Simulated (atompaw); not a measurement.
Scattering properties, PAW (atompaw) potential for hafnium (Hf)

- Element: hafnium
- Generator: atompaw 4.2.0.5
- Type: PAW
- Functional: PBE
- Relativity: scalar-relativistic
- Frozen core: [Kr] 4d10 4f14 5s2
- Valence charge: 10
- Reference configuration: 5p6 5d2 6s1 6p0 (charge +1)
- Partial waves: 6s (bound): rc 3.00 bohr; 6s channel at 0.7 Ry: rc 3.00 bohr; 5p (bound): rc 2.40 bohr; 6p (bound, empty): rc 1.85 bohr; 5d (bound): rc 3.00 bohr; 5d channel at 0.05 Ry: rc 2.60 bohr
- Local potential: troulliermartins scheme with l = 3 at 0 Ry, radius 2.45 bohr
- Core correction: smooth core density matched at 1.90 bohr
- Augmentation charge: besselshape compensation charge, radius 2.65 bohr; PAW radius 3.00 bohr; waves and projectors: custom polynom vanderbiltortho

The phase is arctan(r·u′/u) with u = r·R(r), unwrapped; energies in Ry, scanned from -5 to 5 Ry. A pole is an energy at which the radial function vanishes at the test radius. The pseudo phase is shifted by a multiple of π to meet the all-electron one at the reference energy, and phase errors are pseudo minus all-electron; the curves can meet again beyond the range given. Levels narrower than the energy grid can be missing from the lists of poles.

Problem. For each channel, where are the poles, and over which energies does the pseudopotential scatter like the atom?

Solution.

```json
{"channel": "s", "radius (bohr)": "3.00", "reference energy (Ry)": "-0.81", "poles, all-electron": "0.85", "poles, pseudo": "0.85", "unbroken range about the reference energy with phases within 0.05 rad": "below 3.5", "phase error 1 Ry above the reference energy (rad)": "-0.000"}
{"channel": "p", "radius (bohr)": "3.00", "reference energy (Ry)": "-0.47", "poles, all-electron": "-3.08, 2.16", "poles, pseudo": "-3.08, 2.23", "unbroken range about the reference energy with phases within 0.05 rad": "below 4.8", "phase error 1 Ry above the reference energy (rad)": "+0.004"}
{"channel": "d", "radius (bohr)": "3.00", "reference energy (Ry)": "-0.68", "poles, all-electron": "-0.23, 4.49", "poles, pseudo": "-1.30, -0.23", "unbroken range about the reference energy with phases within 0.05 rad": "-1.2 to 1.2", "phase error 1 Ry above the reference energy (rad)": "+0.000"}
```

Note: ghost states, extra bound levels that the all-electron valence spectrum of the same l lacks: s at -977.1 eV, d at -17.8 eV. A true bound ghost makes a file unfit for plane-wave use.

Phases in the d channel:

```json
{"E (Ry)": "-5.00", "all-electron": "1.412", "pseudo": "4.553"}
{"E (Ry)": "-4.76", "all-electron": "1.407", "pseudo": "4.548"}
{"E (Ry)": "-4.52", "all-electron": "1.402", "pseudo": "4.543"}
{"E (Ry)": "-4.28", "all-electron": "1.397", "pseudo": "4.537"}
{"E (Ry)": "-4.04", "all-electron": "1.391", "pseudo": "4.531"}
{"E (Ry)": "-3.80", "all-electron": "1.384", "pseudo": "4.524"}
{"E (Ry)": "-3.56", "all-electron": "1.376", "pseudo": "4.516"}
{"E (Ry)": "-3.32", "all-electron": "1.367", "pseudo": "4.507"}
{"E (Ry)": "-3.08", "all-electron": "1.357", "pseudo": "4.496"}
{"E (Ry)": "-2.84", "all-electron": "1.345", "pseudo": "4.483"}
{"E (Ry)": "-2.60", "all-electron": "1.330", "pseudo": "4.468"}
{"E (Ry)": "-2.36", "all-electron": "1.312", "pseudo": "4.449"}
{"E (Ry)": "-2.12", "all-electron": "1.289", "pseudo": "4.425"}
{"E (Ry)": "-1.88", "all-electron": "1.258", "pseudo": "4.391"}
{"E (Ry)": "-1.64", "all-electron": "1.211", "pseudo": "4.338"}
{"E (Ry)": "-1.40", "all-electron": "1.134", "pseudo": "4.221"}
{"E (Ry)": "-1.16", "all-electron": "0.971", "pseudo": "1.002"}
{"E (Ry)": "-0.92", "all-electron": "0.439", "pseudo": "0.450"}
{"E (Ry)": "-0.68", "all-electron": "-0.924", "pseudo": "-0.924"}
{"E (Ry)": "-0.44", "all-electron": "-1.422", "pseudo": "-1.421"}
{"E (Ry)": "-0.20", "all-electron": "-1.587", "pseudo": "-1.587"}
{"E (Ry)": "0.04", "all-electron": "-1.678", "pseudo": "-1.678"}
{"E (Ry)": "0.28", "all-electron": "-1.747", "pseudo": "-1.746"}
{"E (Ry)": "0.52", "all-electron": "-1.813", "pseudo": "-1.811"}
{"E (Ry)": "0.76", "all-electron": "-1.889", "pseudo": "-1.883"}
{"E (Ry)": "1.00", "all-electron": "-1.993", "pseudo": "-1.977"}
{"E (Ry)": "1.24", "all-electron": "-2.157", "pseudo": "-2.114"}
{"E (Ry)": "1.48", "all-electron": "-2.462", "pseudo": "-2.341"}
{"E (Ry)": "1.72", "all-electron": "-3.049", "pseudo": "-2.748"}
{"E (Ry)": "1.96", "all-electron": "-3.732", "pseudo": "-3.350"}
{"E (Ry)": "2.20", "all-electron": "-4.128", "pseudo": "-3.855"}
{"E (Ry)": "2.44", "all-electron": "-4.329", "pseudo": "-4.143"}
{"E (Ry)": "2.68", "all-electron": "-4.443", "pseudo": "-4.305"}
{"E (Ry)": "2.92", "all-electron": "-4.516", "pseudo": "-4.405"}
{"E (Ry)": "3.16", "all-electron": "-4.567", "pseudo": "-4.472"}
{"E (Ry)": "3.40", "all-electron": "-4.606", "pseudo": "-4.520"}
{"E (Ry)": "3.64", "all-electron": "-4.636", "pseudo": "-4.556"}
{"E (Ry)": "3.88", "all-electron": "-4.662", "pseudo": "-4.585"}
{"E (Ry)": "4.12", "all-electron": "-4.683", "pseudo": "-4.608"}
{"E (Ry)": "4.36", "all-electron": "-4.703", "pseudo": "-4.627"}
{"E (Ry)": "4.60", "all-electron": "-4.720", "pseudo": "-4.644"}
{"E (Ry)": "4.84", "all-electron": "-4.737", "pseudo": "-4.658"}
```

Run time: the atompaw run behind this took 30 s on one thread (processor not recorded).
